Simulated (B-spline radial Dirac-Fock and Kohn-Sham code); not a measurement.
Photoemission from Sg⁶⁺ at 1000 eV, detector at θ = 30°, φ = 0°

System: seaborgium as Sg⁶⁺, 1s2 2s2 2p6 3s2 3p6 3d10 4s2 4p6 4d10 4f14 5s2 5p6 5d10 5f14 6s2 6p6 (predicted ground configuration). The computed values come from a radial finite-basis atomic code: Dirac-Hartree-Slater photoionisation with a Latter tail; cross sections with all multipoles, angular parameters from the dipole term and its interference with E2. Thresholds are orbital energies of the model. For linearly polarised light dσ/dΩ = σ/(4π) [1 + β P₂(cos θ) + (δ + γ cos²θ) sin θ cos φ], with θ from the polarisation vector and φ the angle between the beam and the projection of the electron momentum on the plane normal to the polarisation. The dipole factor is 1 + βP₂ and the non-dipole term is the rest of the bracket. Open shells are filled statistically over j.

Input of the calculation (task.json; shells as n, l, electrons):

```json
{"items": [{
  "Z": 106,
  "q": 6,
  "cfg": [[1, 0, 2], [2, 0, 2], [2, 1, 6], [3, 0, 2], [3, 1, 6], [3, 2, 10], [4, 0, 2], [4, 1, 6], [4, 2, 10], [4, 3, 14], [5, 0, 2], [5, 1, 6], [5, 2, 10], [5, 3, 14], [6, 0, 2], [6, 1, 6]],
  "A": 269,
  "rrms": 5.9666,
  "do": "xps",
  "hv": [91.0, 96.9, 113.0, 121.0, 143.0, 156.0, 166.0, 200, 218.0, 287.0, 400, 426.0, 490.0, 543.0, 656.0, 791.0, 1000, 1253.6, 1320.0, 1950.0, 2000.0, 2580.0, 2984.4, 3210.0, 3510.0, 5414.7, 7750.0, 8047.8, 9251.7, 12500.0]
}]}
```

Launch: `python xray2_run.py task.json out`

```
subshell  threshold (eV)  σ (kb)      β      γ       δ  dipole factor  non-dipole term  dσ/dΩ (kb/sr)
   4f5/2           871.8    1440   0.49  -0.03  -0.004          1.305           -0.012            148
   4f7/2           845.0    1870   0.41  -0.03  -0.007          1.258           -0.014            185
      5s           664.6    19.1   0.36   0.40   0.021          1.225           +0.159           2.10
   5p1/2           573.0    12.5  -0.02   0.11   0.078          0.985           +0.080           1.06
   5p3/2           425.1    77.6   0.44   0.22   0.063          1.274           +0.114           8.57
   5d3/2           290.0    76.0   0.18   0.20   0.077          1.114           +0.112           7.41
   5d5/2           268.4     125   0.78   0.29   0.042          1.489           +0.131           16.1
   5f5/2           112.8     148   0.77  -0.02   0.002          1.484           -0.007           17.4
   5f7/2           108.8     191   0.83  -0.03   0.004          1.522           -0.010           23.0
      6s           168.8    5.45   0.74   0.56   0.011          1.461           +0.214          0.727
   6p1/2           137.9    3.18   0.26   0.51   0.018          1.165           +0.202          0.346
   6p3/2           109.3    16.1   0.71   0.32   0.028          1.441           +0.133           2.02
```
